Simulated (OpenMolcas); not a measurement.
Pa4+: effect of the metal basis and ligand basis

Pa4+ with 8 ligands (fluoride) in cubic eightfold coordination (Oh) at 2.32 Å. A charge of +0.5 e stands 3.2 Å behind each ligand.

* Program: OpenMolcas
* Method: SS-CASPT2, IPEA 0.25 Eh, imaginary shift 0.1 Eh (closed shells correlated: 6s 6p and the ligand valence shells)
* Spin-orbit coupling: RASSI with atomic mean-field integrals over the reference wave functions

Fixed: active space 1 electron in 7 orbitals (5f), DKH2 Hamiltonian.

States (labels of O, the rotations of Oh). Energies in cm-1 above the lowest state or level, χT in cm3 K/mol; under a threefold ground state the first gap can be a small split of the lowest multiplet, not the spin-orbit step.

| Run | Metal basis | Ligand basis | Ground state | First state of that spin | First gap with spin-orbit (degeneracies) | Width of lowest J | χT at 300 K | Cost |
| --- | --- | --- | --- | --- | --- | --- | --- | --- |
| A | ANO-RCC-VDZP | ANO-RCC-VDZP | 2T2 | 2T1 340 | 1260 (4, 2) | 1255 | 0.539 | roughly 70 core-seconds |
| B | ANO-RCC-VTZP | ANO-RCC-VDZP | 2T2 | 2T1 240 | 1330 (4, 2) | 1331 | 0.534 | roughly 2.4 core-minutes |
| C | ANO-RCC-VTZP | ANO-RCC-VTZP | 2T2 | 2T1 190 | 1330 (4, 2) | 1335 | 0.533 | roughly 12 core-minutes |

Against A, the width of the lowest J multiplet changes by +6.1 % in B, +6.4 % in C.

Costs are those of the CASPT2 steps.

Roots that are degenerate in the reference are averaged as groups; the widest CASPT2 spread within a group is 13 cm-1 (the 3-fold group of multiplicity 2 near 0 cm-1 above the lowest state of its run, C). Shifts and gaps below about the spread of the groups concerned are not significant. Over all roots computed the reference weight is 0.66 in A, 0.66 in B, 0.64 in C; a low but even weight reflects the number of correlated electrons. Splittings of an f shell from a small cluster at a set distance can be off by tens of per cent, mostly too small. No measured value stands beside these numbers; the geometry was imposed, not optimised, and the real ion may take another.

Hardware for the timed runs behind this: one thread of Arm Neoverse V1. The hosts were shared with other jobs.
